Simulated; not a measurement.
Species: Yb I. Configuration: [Kr] 4d10 4f14 5s1.5 5p6 6s2 6p0.5 (fractional occupations, a model configuration). Method: scalar-relativistic Kohn-Sham, r2SCAN, spin-unpolarised, spherical densities, finite nucleus; meta-GGA in the generalised Kohn-Sham scheme; Fermi nuclear charge, rms radius 5.3108 fm; computed with a radial shooting solver on a logarithmic mesh with Libxc functionals.

Normalised radial functions P(r) = r R(r), r in bohr:

```
   r/bohr * 5s (the largest magnitude, 1.03, reaches the edge; | marks zero)
 0.004168                             |   *
  0.00574                             |   *
 0.007905                             |   *
  0.01089                             |   *
  0.01499                             |  *
  0.02065                             |*
  0.02843                           * |
  0.03916                        *    |
  0.05392                      *      |
  0.07426                        *    |
   0.1023                             | *
   0.1397                             |        *
   0.1924                             |       *
   0.2649                         *   |
   0.3649               *             |
   0.5025                     *       |
    0.692                             |           *
   0.9529                             |                          *
    1.312                             |                        *
    1.807                             |             *
    2.489                             |   *
    3.427                             |*
     4.72                             *
      6.5                             *
    8.951                             *
    12.33                             *
    16.98                             *
```

5s: eigenvalue -60.112 eV, 4 radial nodes at r = 0.0236, 0.0939, 0.244, 0.579 bohr, <r> = 1.20 bohr, 90 % of the charge inside 1.74 bohr.

The run behind this took 0.19 s (wall time) on one thread (processor not recorded).
